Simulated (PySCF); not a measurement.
**Spin states and ions at one geometry of Ra2OF2**

PySCF 2.14.0, RKS BP86, Ra CRENBL with ECP78, O def2-SVP, F def2-SVP; non-relativistic Hamiltonian with scalar-relativistic core potentials where named; density fitting; no spin-orbit coupling; singlets restricted, open shells unrestricted. The geometry is relaxed for charge 0, singlet, vacuum:

```xyz
5

Ra    0.7354   -0.1437    2.3386
Ra    0.7354   -0.1437   -2.3386
O     1.0581   -0.2068    0.0000
F    -1.5231    0.2976    2.6863
F    -1.5231    0.2976   -2.6863
```

Energies count from the relaxed state; an electron taken off or put on is at rest in vacuum. Charges and spins are Mulliken's.

Q: Order these states by energy, lowest first.
A. charge 0, triplet, vacuum
B. charge 0, singlet, vacuum
C. charge +1, doublet, vacuum
D. charge -1, doublet, vacuum

A: D (-0.72 eV), B (0.00 eV), A (2.74 eV), C (6.84 eV).

Q: How do charge and spin on the first atom follow?

A: 
```
                     state  spin squared  charge on Ra1 (e)  spin on Ra1 (e)  dipole about the centre of mass (D)
 charge 0, singlet, vacuum          0.00               0.92             0.00                                10.85
 charge 0, triplet, vacuum          2.00               0.75             0.50                                 6.98
charge +1, doublet, vacuum          0.75               1.25            -0.02                                10.19
charge -1, doublet, vacuum          0.75               0.41             0.52                                 5.10
```

With an electron taken off (doublet) the charges change, summed by element, by Ra +0.67 e, O +0.16 e, F +0.17 e. The vertical ionisation energy is 6.84 eV, against −ε(HOMO) = 4.07 eV of the relaxed state. The level lies 2.8 eV too high, as is usual for semilocal functionals and global hybrids, which keep a self-interaction error.

With an electron put on (doublet) the charges change, summed by element, by Ra -1.01 e, O +0.03 e, F -0.02 e. The vertical electron affinity is 0.72 eV, against −ε(LUMO) = 1.78 eV of the relaxed state. The basis has no diffuse functions, which an added electron needs. The added electron's level lies above zero.

Open shells may have lower solutions than those found. Hard to converge, so the more doubtful: charge 0, triplet, vacuum.

A rough frequency check found unstable modes, so the relaxed geometry is probably a saddle point.

Run times: 6 timed runs behind this (inputs of 5 atoms) took 2.7 s to 1.7 min of wall time each (median 25 s), on 2 threads of Arm Neoverse V1. The hosts were shared with other jobs, which can slow a run.
